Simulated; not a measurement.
Reaction (redistribution): `NB(S)O[SiH3]` + `F/C(Br)=C\[SiH3]` → `NB(Br)O[SiH3]` + `F/C(S)=C\[SiH3]`

Gas-phase electronic energies from the program, PBE0-D4/def2-TZVP geometries. CCSD(T)/CBS is the MP2 limit (def2-TZVPP, def2-QZVPP) plus CCSD(T) − MP2 in def2-TZVPP, frozen cores. Double bonds are as drawn, so ΔE can hold a change between cis and trans. Functionals use def2-TZVPP. B3LYP here is the variant with VWN-RPA as its local correlation; programs differ in this. HSE06 is defined as in plane-wave codes. For Br outer-core shells are correlated without core-valence functions, which leaves a few kJ/mol of doubt a bond. Scalar relativity is left out up to krypton. Each species was taken in one conformer, which may not be the lowest.

```tsv
level	ΔE (kJ/mol)	difference from CCSD(T)/CBS
LDA (SPW92)	-45.1	1.6
PBE-D4	-42.4	4.3
revPBE-D4	-41.3	5.4
BLYP-D4	-41.4	5.3
r2SCAN-D4	-45.5	1.2
B97M-V	-44.1	2.6
PBE0-D4	-45.4	1.3
B3LYP-D4	-44.3	2.4
r2SCANh-D4	-46.4	0.3
r2SCAN0-D4	-47.7	-1.0
HSE06-D4	-45.5	1.2
BHLYP-D4	-48.2	-1.5
CAM-B3LYP-D4	-45.3	1.4
ωB97X-V	-45.2	1.5
ωB97M-V	-47.1	-0.4
B2PLYP	-44.7	2.0
PBE-QIDH	-47.0	-0.3
PBE	-42.3	4.4
revPBE	-41.3	5.4
BLYP	-41.3	5.4
r2SCAN	-45.6	1.1
PBE0	-45.4	1.3
B3LYP	-44.1	2.6
HSE06	-45.4	1.3
BHLYP	-47.8	-1.1
CAM-B3LYP	-45.3	1.4
LC-ωPBE	-45.1	1.6
RPA@PBE/def2-TZVPP	-41.7	5.0
HF/def2-SVP	-54.2	-7.5
MP2/def2-SVP	-53.2	-6.5
CCSD/def2-SVP	-51.9	-5.2
HF/def2-TZVPP	-51.5	-4.8
SCS-MP2/def2-TZVPP	-44.0	2.7
CCSD/def2-TZVPP	-44.4	2.3
CCSD(T)/def2-TZVPP	-43.6	3.1
HF/def2-QZVPP	-51.1	-4.4
MP2/def2-QZVPP	-46.7	0.0
SCS-MP2/def2-QZVPP	-45.5	1.2
MP2/CBS(def2)	-48.2	-1.5
CCSD/CBS(def2)	-47.6	-0.9
CCSD(T)/CBS	-46.7	0
```

Largest T1 diagnostic among the species: 0.013.

Leaving LDA and LC-ωPBE aside and taking each functional with its dispersion term where it has one, the values spread over 6.9 kJ/mol, from BHLYP-D4 to revPBE-D4. At CCSD(T), def2-SVP lies −4.7 kJ/mol from the extrapolated value and def2-TZVPP +3.1 kJ/mol.

CCSD(T)/CBS has its own doubt, a few kJ/mol and more with outer-core shells, so smaller differences from it don't rank the levels.

Wall-clock times of runs on species here (9 to 11 atoms): revPBE-D4/def2-TZVPP single point (4 runs), 2.3 to 2.8 s each on 2 to 4 threads; CAM-B3LYP-D4/def2-TZVPP single point (4 runs), 3.7 to 5.5 s each on 2 to 4 threads; wB97X-V/def2-TZVPP single point (4 runs), 5.5 to 11 s each on 2 to 4 threads; PBE0-D4/def2-TZVP vibrational analysis (4 runs), 53 s to 3.4 min each on 2 to 4 threads, plus one NVIDIA H100 GPU for one of the runs. They ran on various AMD EPYC, Arm Neoverse and Intel Xeon processors (where recorded). Some hosts and some GPUs were shared, so the times are rough. The program was a development build.
